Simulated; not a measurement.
Reaction (redistribution): `[CH3][AlH][S]C` + `C[O][SnH]([Cl])[O][SiH3]` → `[CH3][AlH][O][SiH3]` + `C[O][SnH]([Cl])[S]C`

Calculated with an electronic-structure code (gas phase, PBE0-D4/def2-TZVP geometries, no zero-point term in ΔE). CCSD(T)/CBS adds triple-zeta CCSD(T) − MP2 to the extrapolated MP2 energy (def2 sets, frozen cores). DFT in def2-TZVPP. B3LYP here is the variant with VWN-RPA as its local correlation; programs differ in this. Elements past krypton have def2 core potentials. For Sn outer-core shells are correlated without core-valence functions, which leaves a few kJ/mol of doubt a bond. Each species was taken in one conformer, which may not be the lowest.

```json
{"level": "PBE0-D4", "ΔE (kcal/mol)": "-16.9"}
{"level": "r2SCAN", "ΔE (kcal/mol)": "-17.0"}
{"level": "B3LYP", "ΔE (kcal/mol)": "-18.7"}
{"level": "HF/def2-TZVPP", "ΔE (kcal/mol)": "-17.9"}
{"level": "SCS-MP2/def2-TZVPP", "ΔE (kcal/mol)": "-17.1"}
{"level": "CCSD/def2-TZVPP", "ΔE (kcal/mol)": "-16.8"}
{"level": "CCSD(T)/def2-TZVPP", "ΔE (kcal/mol)": "-16.3"}
{"level": "HF/def2-QZVPP", "ΔE (kcal/mol)": "-17.9"}
```

(1) What does CCSD(T)/CBS give? (An estimate is asked.)

Largest T1 diagnostic among the species: 0.013.

Results:

(1) The program gave: -16.5 kcal/mol. The listed levels differ from it by -0.4, -0.5, -2.2, -1.4, -0.6, -0.3, 0.2, -1.4 kcal/mol.

CCSD(T)/CBS has its own doubt, a few kJ/mol and more with outer-core shells, so smaller differences from it don't rank the levels.

Wall-clock times of runs on species here (11 to 13 atoms): PBE0-D4/def2-TZVPP single point (4 runs), 3 to 8 s each on 2 threads, plus one NVIDIA H100 GPU for 2 of the runs; PBE0-D4/def2-TZVP vibrational analysis (2 runs), 3.6 to 4.1 min each on 2 threads. The processor was AMD EPYC 7R13 (where recorded). Some hosts and some GPUs were shared, so the times are rough. The program was a development build.
